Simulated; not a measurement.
Correlation energies from several functionals, in hartree. Species: Si3+ [Ne] 3s1; Dy64+ [He]. Calculated with a radial shooting solver on a logarithmic mesh with Libxc functionals: non-relativistic Kohn-Sham, PBE, spin-polarised, spherical densities, point nucleus. Every spin shell is full or empty, so the densities are truly spherical. Functionals are evaluated on that one density, not self-consistently.

| functional | Si3+ | Dy64+ |
|---|---|---|
| PW92 | -0.90830 | -0.31388 |
| Wigner | -0.54706 | -0.11229 |
| Chachiyo | -0.89267 | -0.31324 |
| PBE | -0.40038 | -0.048174 |
| PBEsol | -0.47431 | -0.063118 |
| LYP | -0.45522 | -0.050353 |
| P86 | -0.45293 | -0.28040 |
| AM05 | -0.81969 | -0.27336 |
| TPSS | -0.40185 | -0.049217 |
| SCAN | -0.39844 | -0.045905 |
| Tao-Mo | -0.36267 | -0.033579 |

Cost: of two timed runs behind this, the shorter took 0.07 s of wall time and the longer 0.13 s, on one thread (processor not recorded).
